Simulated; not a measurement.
`[AlH2][S][SnH3]` + `CCN` → `CC[NH][AlH2]` + `[SH][SnH3]`  (ligand exchange at the Al–S bond)

Computed with an electronic-structure code on PBE0-D4/def2-TZVP structures; ΔE is electronic, products minus reactants. CBS: MP2 limit from def2 TZ/QZ plus the TZ coupled-cluster correction, frozen cores. DFT in def2-TZVPP. Elements past krypton have def2 core potentials. For Sn outer-core shells are correlated without core-valence functions, which leaves a few kJ/mol of doubt a bond. One conformer a species, not always the lowest.

| level | ΔE (kJ/mol) |
| --- | --- |
| ωB97M-V | 28.3 |
| revPBE | 31.4 |
| HF/def2-QZVPP | 29.7 |
| HF/CBS(def2) | 29.6 |

(1) What does CCSD(T)/CBS give? (An estimate is asked.)

Largest T1 diagnostic among the species: 0.013.

Results:

(1) Computed: +32.2 kJ/mol. The listed levels differ from it by -3.9, -0.8, -2.5, -2.6 kJ/mol.

From PBE to PBE0 (25 % exact exchange), in def2-TZVPP and without D4, ΔE moves by +3.8 kJ/mol. Leaving LDA and LC-ωPBE aside and taking each functional with its dispersion term where it has one, the values, not all of them listed here, spread over 15.0 kJ/mol, from BLYP-D4 to HSE06-D4. LDA lies −5.5 kJ/mol from PBE without D4.

CCSD(T)/CBS has its own doubt, a few kJ/mol and more with outer-core shells, so smaller differences from it don't rank the levels.

Wall-clock times of runs on species here (6 to 12 atoms): HSE06-D4/def2-TZVPP single point, 1.1 s; LC-wPBE/def2-TZVPP single point (2 runs), 3.6 to 4.3 s each; MP2/def2-QZVPP single point (4 runs), 4.4 to 47 s each; PBE0-D4/def2-TZVP vibrational analysis (4 runs), 25 s to 3.7 min each. They ran on 2 threads of Arm Neoverse V1 (where recorded). Some hosts were shared with other jobs. The program was a development build.
